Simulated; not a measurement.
Reactions of `[AlH2][CH2][GeH3]`.

Program: an electronic-structure code. Geometries: PBE0-D4/def2-TZVP. ΔE: electronic, gas phase. CCSD(T)/CBS adds triple-zeta CCSD(T) − MP2 to the extrapolated MP2 energy (def2 sets, frozen cores). This one scheme is used for every species. DFT in def2-TZVPP. def2 core potentials past Kr. For Ge, Se, Zr outer-core shells are correlated without core-valence functions, which leaves a few kJ/mol of doubt a bond. Scalar relativity is left out up to krypton. Each species was taken in one conformer, which may not be the lowest. Close contacts that the SMILES don't draw, and that count in the energies: Al···S 2.52 Å in `C[SiH](S)[SiH2][AlH2]`.

```tsv
reaction	PBE-D4 (eV)	CCSD(T)/CBS(def2) (eV)
`[AlH2][CH2][GeH3]` + `C=[Se]` → `[GeH3][CH]=[Se]` + `[CH3][AlH2]`	0.02	0.07
`[AlH2][CH2][GeH3]` + `CCCOCF` → `[CH3][GeH2][CH2][AlH2]` + `CCOCF`	-0.40	-0.36
`[AlH2][CH2][GeH3]` + `[BH2][AlH][S]C` → `C[S][AlH][GeH3]` + `B[CH2][AlH2]`	-1.26	-1.11
`[AlH2][CH2][GeH3]` + `COC(N)O` → `N[CH](O)[GeH3]` + `CO[CH2][AlH2]`	1.24	1.36
`[AlH2][CH2][GeH3]` + `C[SiH](S)[SiH2]Cl` → `C[SiH](S)[SiH2][AlH2]` + `Cl[CH2][GeH3]`	0.99	1.27
`[AlH2][CH2][GeH3]` + `C[O][Zr]([OH])([NH]C(C)(C)C)[O]C` → `[CH3][AlH][CH2][GeH3]` + `C[O][Zr]([OH])([NH]C(C)C)[O]C`	-0.39	-0.31
`[AlH2][CH2][GeH3]` + `[CH3][GeH2][F]` → `[CH3][GeH]([F])[GeH3]` + `[CH3][AlH2]`	-0.43	-0.31
`[AlH2][CH2][GeH3]` + NH₃ → `N[CH2][GeH3]` + `[AlH3]`	1.07	1.13
`[AlH2][CH2][GeH3]` + CH₃SH → `C[S][AlH2]` + `[CH3][GeH3]`	-1.14	-1.11
`[AlH2][CH2][GeH3]` + `CC(=N)O` → `C/C(O)=[N]\[AlH2]` + `[CH3][GeH3]`	-0.88	-0.85
```

Largest T1 diagnostic: 0.015, for `C[O][Zr]([OH])([NH]C(C)C)[O]C`.

Wall times of runs on species here (4 to 28 atoms): PBE-D4/def2-TZVPP single point (29 runs), 0.4 to 10 s each on 2 to 10 threads, plus one NVIDIA H100 GPU for 3 of the runs; PBE0-D4/def2-TZVP vibrational analysis (18 runs), 6 s to 4.5 min each on 2 to 4 threads. They ran on various AMD EPYC, Arm Neoverse and Intel Xeon processors (where recorded). Some hosts and some GPUs were shared, and the program was a development build.
